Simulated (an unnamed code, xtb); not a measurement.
**Relative energy of two structures of C2HF3Sn**

We compare I, a singlet given by its coordinates, with II, a singlet given by its coordinates. Both are isolated molecules in the gas phase, relaxed with PBE0-D4/def2-SVP.

I (Å):

| atom | x (Å) | y (Å) | z (Å) |
| --- | --- | --- | --- |
| C | 0.9366 | -1.9703 | -1.7871 |
| C | 0.1374 | -2.0024 | -0.7088 |
| F | 0.7408 | -1.0467 | -2.7411 |
| F | 2.0084 | -4.2234 | -0.2305 |
| F | -0.8648 | -1.1628 | -0.5074 |
| Sn | 2.5521 | -3.4409 | -1.9586 |
| H | 0.2849 | -2.7492 | 0.0766 |

Close contacts (Å): C1–C2 1.34, C1–F3 1.34, C1–Sn6 2.19, C2–F5 1.32, F4–Sn6 1.97, C2–H7 1.09.

II (Å):

```xyz
7

C     0.9191   -2.2258   -1.3598
C     1.6253   -2.2504   -0.2330
F    -1.2048   -2.5907   -3.3951
F     1.2193   -2.8117    0.8889
F     2.8153   -1.7384   -0.0369
Sn   -1.0496   -3.1283   -1.5137
H     1.3811   -1.7242   -2.2146
```

Close contacts (Å): C1–C2 1.33, C1–Sn6 2.17, C2–F4 1.32, C2–F5 1.31, F3–Sn6 1.96, C1–H7 1.09.

Quicker runs give these differences E(II) − E(I): GFN2-xTB −8.6 kcal/mol; HF/STO-3G −9.8 kcal/mol (at GFN2-xTB geometries); r2SCAN-D4/def2-SVP −13.4 kcal/mol (at GFN2-xTB geometries).

Q: Estimate E(II) − E(I) at the level CCSD(T)/def2-SVP + ΔMP2/def2-TZVPP.

A: Calculated at CCSD(T)/def2-SVP + ΔMP2/def2-TZVPP: E(II) − E(I) = −11.9 kcal/mol, so structure II lies lower.

The same difference at several levels:

| level | geometry | E(II) − E(I) (kcal/mol) | departure from the last row (kcal/mol) | job, with rough time for the two |
| --- | --- | --- | --- | --- |
| GFN2-xTB | GFN2-xTB | −8.6 | +3.4 | optimisation |
| HF/STO-3G | GFN2-xTB | −9.8 | +2.1 | single point, 1 s |
| r2SCAN-D4/def2-SVP | GFN2-xTB | −13.4 | −1.5 | single point, 3.8 s |
| PBE0-D4/def2-SVP | PBE0-D4/def2-SVP | −13.0 | −1.1 | optimisation, 44 s |
| HF/def2-SVP | PBE0-D4/def2-SVP | −13.8 | −1.9 | part of the CCSD(T) run |
| MP2/def2-SVP | PBE0-D4/def2-SVP | −14.3 | −2.4 | part of the CCSD(T) run |
| CCSD(T)/def2-SVP | PBE0-D4/def2-SVP | −12.7 | −0.7 | single point |
| CCSD(T)/def2-SVP + ΔMP2/def2-TZVPP | PBE0-D4/def2-SVP | −11.9 |  | single point, 50 s |

The levels shown agree on the order. The largest departure from CCSD(T)/def2-SVP + ΔMP2/def2-TZVPP is that of GFN2-xTB, 3.4 kcal/mol. The last row adds to CCSD(T) the change of the MP2 difference between the two basis sets, here +0.7 kcal/mol.

With harmonic frequencies from PBE0-D4/def2-SVP (ideal gas, rigid rotor, one conformer each, 298.15 K, 1 atm): on the last row, ΔE + ΔZPE = −12.1, ΔH = −12.1, ΔG = −12.3 kcal/mol.

The correlated steps freeze 9 core orbitals; the filled d shell of Sn is correlated, in a basis made for valence electrons. Atoms past krypton carry core potentials in the def2 sets, other sets are all-electron and non-relativistic, and no spin–orbit term is included. Codes used: unnamed code, xtb 6.7.1; the last row on 2 threads of Arm Neoverse V2 on a shared host.
